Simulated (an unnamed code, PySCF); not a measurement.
B(H)(F)2(HOMe) (CH5BF2O), SMILES OC.FBF (of its parts, which are bonded in the computed structure), neutral, multiplicity 1. Atoms are numbered in the order given.

```xyz
10

B      0.6537    -0.5143     0.4805
H      1.8062    -0.8383     0.2774
F      0.4400     0.4648     1.4060
F     -0.3047    -1.4724     0.4529
C     -0.9866     0.9343    -1.1183
O      0.3195     0.3367    -1.0172
H     -1.1210     1.7088    -0.3494
H     -1.7001     0.1207    -0.9466
H     -1.1223     1.3481    -2.1273
H      1.0142     1.0013    -1.1396
```
Charge 0, spin multiplicity 1.

The structure is a stationary point at B3LYP-D3(BJ)/def2-SVP.

Vertical ionisation energy (IE) and electron affinity (EA) in eV. Rows of orbital energies are one-electron estimates. Where ΔSCF, EOM or ADC give a negative EA the extra electron is unbound and the value depends on the basis.

```
level                                                                   IE     EA
-------------------------------------------------------------------  -----  -----
−ε(HOMO), −ε(LUMO), r2SCAN/def2-TZVP (PySCF)                          7.76   0.04
−ε(HOMO), −ε(LUMO), PBE/def2-TZVP (PySCF)                             7.36   0.74
ΔSCF, PBE0/def2-SVPD (unnamed code), final states of multiplicity 2 and 2  11.66  -1.11
ΔSCF, PBE/def2-SVPD (unnamed code), final states of multiplicity 2 and 2   11.06  -0.98
```

### Question
What vertical singlet–triplet gap does ΔSCF give with PBE0/def2-SVPD (unnamed code) and with PBE/def2-SVPD (unnamed code)? (An estimate is asked for; the answer gives what the named calculation found.)

### Answer
7.74 and 7.06 eV (triplet above singlet where positive).
